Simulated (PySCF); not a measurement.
The PySCF input:
```python
from pyscf import gto, scf

mol = gto.M(
    atom='''
C    -0.585815    0.128395    0.111942
N     0.709462   -0.269098   -0.215816
H    -0.749381    0.155157    1.203444
H    -2.733095   -1.925521   -1.261033
H    -0.800950    1.159594   -0.218501
H     1.400559    0.354808    0.199836
''',
    basis='3-21g',
    charge=0,
    spin=1,
    verbose=4,
)

mf = scf.UHF(mol)
mf.kernel()
mo_i, mo_e, stable_i, stable_e = mf.stability(internal=True, external=True, return_status=True, nroots=6, tol=1e-6)
print('internally stable:', stable_i, ' externally stable:', stable_e)
if not stable_i:
    umf = mf.copy()
    umf.scf_summary = {}
    umf.kernel(umf.make_rdm1(mo_i, mf.mo_occ))
```

### Question
What is the dipole moment of the first SCF solution, before the stability analysis (HF/3-21G (PySCF))?

### Answer
5.41 D

### Question
What <S^2> does the first HF/3-21G solution have, before the stability analysis?

### Answer
0.768

### Question
What is the computed number of basis functions (HF/3-21G)?

### Answer
26

### Question
What nuclear repulsion energy does HF/3-21G give?

### Answer
33.5188 Eh

One C–H bond is stretched to three times its length here. The dipole moment and the first <S^2> belong to an internally unstable solution at -93.7567 Eh, not to the ground state. Following the instability leads to a lower UHF solution at -93.9165 Eh with <S^2> = 1.770, which is strongly spin-contaminated for a doublet.
